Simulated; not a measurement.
`C=[N][GeH2][NH2]` + `[SiH3][SiH2]Cl` → `[NH2][GeH3]` + `C=N[SiH]([SiH3])Cl`  (redistribution)

Calculated with an electronic-structure code (gas phase, PBE0-D4/def2-TZVP geometries, no zero-point term in ΔE). CBS: MP2 limit from def2 TZ/QZ plus the TZ coupled-cluster correction, frozen cores. For Ge outer-core shells are correlated without core-valence functions, which leaves a few kJ/mol of doubt a bond. Scalar relativity is left out up to krypton. One conformer a species, not always the lowest.

```
             species  SCS-MP2/def2-TZVPP energy (Eh)
  `C=[N][GeH2][NH2]`                     -2226.50385
    `[SiH3][SiH2]Cl`                     -1040.81162
       `[NH2][GeH3]`                     -2133.23387
`C=N[SiH]([SiH3])Cl`                     -1134.09502
```

Problem. Work out ΔE.

Solution. ΔE = (-2133.23387) + (-1134.09502) − (-2226.50385) − (-1040.81162) = -0.01342 Eh = -35.2 kJ/mol. CCSD(T)/CBS gives -38.3 kJ/mol.

Largest T1 diagnostic among the species: 0.013.

The D4 term adds −4.0 kJ/mol with B3LYP and −2.3 kJ/mol with PBE0; it sums over pairs of atoms, weighted by their polarisabilities, and B3LYP, whose exchange is more repulsive, gets the larger term.

B3LYP here is the variant with VWN-RPA as its local correlation; programs differ in this.

Wall times of runs on species here (7 to 11 atoms): PBE0-D4/def2-TZVPP single point (4 runs), 1.4 to 3.9 s each; CCSD(T)/def2-TZVPP single point (4 runs), 19 s to 2.7 min each. They ran on 2 to 4 threads of Arm Neoverse V1 (where recorded). Some hosts were shared with other jobs. The program was a development build.
